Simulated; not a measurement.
Exchange energies: the exact (Fock) value of the Kohn-Sham orbitals and density-functional approximations, as 100 (|E| - |E exact|)/|E exact|, negative where the magnitude is too small. Species: Lr+ [Rn] 5f14 7s2; Xe [Xe]; Te+ [Kr] 4d10 5s2 5p3. Calculated with a radial shooting solver on a logarithmic mesh with Libxc functionals: non-relativistic Kohn-Sham, LDA (Slater exchange, Perdew-Wang correlation), spin-polarised, spherical densities, point nucleus. Every spin shell is full or empty, so the densities are truly spherical. Functionals are evaluated on that one density, not self-consistently.

functional,Lr+,Xe,Te+
exact (hartree),-519.504,-178.945,-168.500
LDA,-3.35,-4.71,-4.78
B88,+0.09,+0.01,+0.02
PBE,-0.29,-0.43,-0.43
PBEsol,-1.58,-2.22,-2.24
revPBE,-0.22,-0.31,-0.29
OPTX,+2.23,+1.29,+1.27
EV93,-0.53,-0.38,-0.33
APBE,+0.23,+0.28,+0.30
SCAN,+0.01,+0.15,+0.16
MS2,-0.65,-0.62,-0.60
Tao-Mo,-0.79,-0.83,-0.82
MVS,+0.04,+0.05,+0.06

Run times: 3 timed runs behind this needed 0.25 to 0.45 s of wall time each, on one thread (processor not recorded).
